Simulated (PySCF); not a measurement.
These are PySCF with B3LYP-D3(BJ)/def2-TZVP values and carry that method's errors. All species are isolated molecules in the gas phase. One relaxed conformer stands for a flexible species; it need not be the lowest. B3LYP has the VWN-RPA correlation part, as in Gaussian. Delta-SCF ions had no search for a lower state. 

Reference species (SMILES): `BCBO` (neutral, multiplicity 1).

- vertical ionisation energy (Delta-SCF): 10.91 eV
- HOMO–LUMO gap: 6.74 eV

Changed species: `BCOB`.

Q: Predict the effect on the vertical ionisation energy (Delta-SCF) and HOMO–LUMO gap.

A: the vertical ionisation energy (Delta-SCF) drops by 0.06 eV, to 10.85 eV; the HOMO–LUMO gap falls by 0.34 eV, to 6.40 eV.
